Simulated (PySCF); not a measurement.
C7H14GeO.
Bonds: Ge1–O2, O2–C3, C3–C4, C4–C5, C5–C6, C6–C7, C7–C8, C5–C9, C3–C9, C5–C8. Hydrogens: H10, H11, H12 on Ge1; H13 on C3; H14, H15 on C4; H16, H17 on C6; H18, H19 on C7; H20, H21 on C8; H22, H23 on C9.

Torsions of this conformer, `[GeH3:1][O:2][CH:3]1[CH2:4][C:5]2([CH2:6][CH2:7][CH2:8]2)[CH2:9]1`: Ge1–O2–C3–C4 178°.

The closed-shell ground state was solved at several levels (PySCF, density fitting, gas phase). Isolated species at its PBE0-D3(BJ)/def2-SVP geometry (one conformer only). Relativistic effects, spin–orbit coupling among them, are left out although an element past zinc is present.

| level | basis functions | total energy (Eh) | HOMO (eV) | LUMO (eV) | gap (eV) | dipole (D) |
| --- | --- | --- | --- | --- | --- | --- |
| KT2/pcSseg-1 | 247 | -2441.5884 | -6.04 | -0.55 | 5.49 | 0.96 |
| PBE0/pcSseg-1 | 247 | -2426.4125 | -7.34 | 0.54 | 7.88 | 1.08 |

Problem. What might B3LYP/def2-SVPD (313 basis functions) give for the same quantities?

Solution. Total energy -2426.9017 Eh, HOMO -7.14 eV, LUMO -0.06 eV, gap 7.08 eV, dipole 1.07 D.

Problem. Over all these levels, which gives the widest orbital gap and which the narrowest?

Solution. PBE0/pcSseg-1 (global hybrid, 25 % exact exchange) has the widest, 7.88 eV, and KT2/pcSseg-1 (GGA) the narrowest, 5.49 eV. The two share the basis. From the narrowest to the widest the HOMO moves by -1.30 eV and the LUMO by +1.09 eV.

Problem. How far do the dipole and the HOMO energy spread over the levels?

Solution. The dipole runs from 0.96 to 1.08 D (mean 1.04 D) and the HOMO from -7.34 to -6.04 eV.

Wall time of the runs with 23 atoms in the input: PBE0/pcSseg-1 NMR shielding, 57 s; KT2/pcSseg-1 NMR shielding, 79 s; TDDFT B3LYP/def2-SVPD, 11 min. They ran on one thread of Arm Neoverse V1. This isn't a like-for-like benchmark. The hosts were shared with other jobs, which can slow a run.
